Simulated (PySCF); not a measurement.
The aim was a calculation of H₃BF₃N, charge -1, doublet, at the geometry of the source list (a state made from the parent by changing its charge; the spin is typed, not shown lowest) (in this run its highest filled SCF level lies above zero, so its values depend strongly on the basis, on diffuse functions most of all) with M06/def2-SVP (PySCF).

Input for PySCF:
```python
from pyscf import gto, scf, dft

mol = gto.Mole()
mol.atom = '''
B 
F  1 1.349655
F  1 1.349692 2 114.274042
F  1 1.349751 2 114.272922 3 134.265386
N  1 1.728062 2 104.093745 3 -112.865403
H  5 1.016311 1 108.285739 2 -130.067248
H  5 1.016333 6 110.632887 1 118.523922
H  5 1.016351 6 110.632082 7 122.955138
'''
mol.basis = 'def2-svp'
mol.charge = -1
mol.spin = 1
mol.verbose = 4
mol.build()

mf = dft.UKS(mol)
mf.xc = 'm06'
mf.grids.level = 0
mf.kernel()
```

It wrote (shortened):

```
PySCF version 2.14.0

[INPUT] verbose = 4
[INPUT] num. atoms = 8
[INPUT] num. electrons = 43
[INPUT] charge = -1
[INPUT] spin (= nelec alpha-beta = 2S) = 1
[INPUT] symmetry False subgroup None
[INPUT] Mole.unit = angstrom
[INPUT] Symbol           X                Y                Z      unit          X                Y                Z       unit  Magmom
[INPUT]  1 B      0.000000000000   0.000000000000   0.000000000000 AA    0.000000000000   0.000000000000   0.000000000000 Bohr   0.0
[INPUT]  2 F      1.349655000000   0.000000000000   0.000000000000 AA    2.550478312650   0.000000000000   0.000000000000 Bohr   0.0
[INPUT]  3 F     -0.554860274537   0.000000000000   1.230365218382 AA   -1.048533956276   0.000000000000   2.325053295933 Bohr   0.0
[INPUT]  4 F     -0.554860477568   0.881128699516  -0.858818855944 AA   -1.048534339948   1.665091922579  -1.622932428346 Bohr   0.0
[INPUT]  5 N     -0.420798872603  -1.544341653285  -0.651256817690 AA   -0.795194622745  -2.918382767468  -1.230697022190 Bohr   0.0
[INPUT]  6 H     -1.100901462064  -1.402987554583  -1.393124417271 AA   -2.080402253435  -2.651262234334  -2.632623606087 Bohr   0.0
[INPUT]  7 H     -0.817481638527  -2.108043316738   0.095613977514 AA   -1.544816408677  -3.983624527354   0.180684231182 Bohr   0.0
[INPUT]  8 H      0.423135270938  -1.976962624267  -1.016747736912 AA    0.799609775717  -3.735917918366  -1.921374760534 Bohr   0.0

nuclear repulsion = 191.968878715134
number of shells = 39
number of NR pGTOs = 141
number of NR cGTOs = 85
basis = def2-svp
ecp = {}

******** <class 'pyscf.dft.uks.UKS'> ********
method = UKS
initial guess = minao
damping factor = 0
level_shift factor = 0
DIIS = <class 'pyscf.scf.diis.CDIIS'>
diis_start_cycle = 1
diis_space = 8
diis_damp = 0
SCF conv_tol = 1e-09
SCF conv_tol_grad = None
SCF max_cycles = 50
direct_scf = True
direct_scf_tol = 1e-13
number electrons alpha = 22  beta = 21
XC library pyscf.dft.libxc version 7.1.2
    S. Lehtola, C. Steigemann, M. J. T. Oliveira, and M. A. L. Marques,  SoftwareX 7, 1–5 (2018)
XC functionals = m06
    Y. Zhao and D. G. Truhlar,  Theor. Chem. Acc. 120, 215 (2008)
    Y. Zhao and D. G. Truhlar,  Theor. Chem. Acc. 120, 215 (2008)
radial grids:
    Treutler-Ahlrichs [JCP 102, 346 (1995); DOI:10.1063/1.469408] (M4) radial grids

becke partition: Becke, JCP 88, 2547 (1988); DOI:10.1063/1.454033
pruning grids: <function nwchem_prune>
grids dens level: 0
symmetrized grids: False
atomic radii adjust function: <function treutler_atomic_radii_adjust>
small_rho_cutoff = 0
Set gradient conv threshold to 3.16228e-05
tot grids = 7272
init E= -381.160781456964

cycle= 1 E= -380.569922696822  delta_E= 0.591  |g|= 0.669  |ddm|= 4.13
cycle= 2 E= -380.503043947068  delta_E= 0.0669  |g|= 0.852  |ddm|= 2.14
cycle= 3 E= -380.722442987878  delta_E= -0.219  |g|= 0.0264  |ddm|= 0.574
cycle= 4 E= -380.722656699264  delta_E= -0.000214  |g|= 0.0198  |ddm|= 0.0716
cycle= 5 E= -380.722811695465  delta_E= -0.000155  |g|= 0.0053  |ddm|= 0.0658
cycle= 6 E= -380.722825052229  delta_E= -1.34e-05  |g|= 0.00136  |ddm|= 0.026
cycle= 7 E= -380.72282622055  delta_E= -1.17e-06  |g|= 0.000198  |ddm|= 0.0118
cycle= 8 E= -380.722826294054  delta_E= -7.35e-08  |g|= 3.94e-05  |ddm|= 0.00524
cycle= 9 E= -380.722826296442  delta_E= -2.39e-09  |g|= 2.84e-05  |ddm|= 0.000984
cycle= 10 E= -380.722826296753  delta_E= -3.11e-10  |g|= 8.45e-06  |ddm|= 0.000124
Extra cycle  E= -380.722826296771  delta_E= -1.82e-11  |g|= 1.02e-05  |ddm|= 7.26e-05
converged SCF energy = -380.722826296771  <S^2> = 0.7503669  2S+1 = 2.0003669
```

Q: What went wrong, and how is it mended?

A: grids.level = 0 is too coarse. The run ends without an error, but with the wrong result: -380.72283 Eh against -380.62712 Eh for the correct input (-60.06 kcal/mol). Signs: electrons on the grid 42.999 in place of 43.000. Mend: leave the default.
```diff
 mf.xc = 'm06'
-mf.grids.level = 0
 mf.kernel()
```
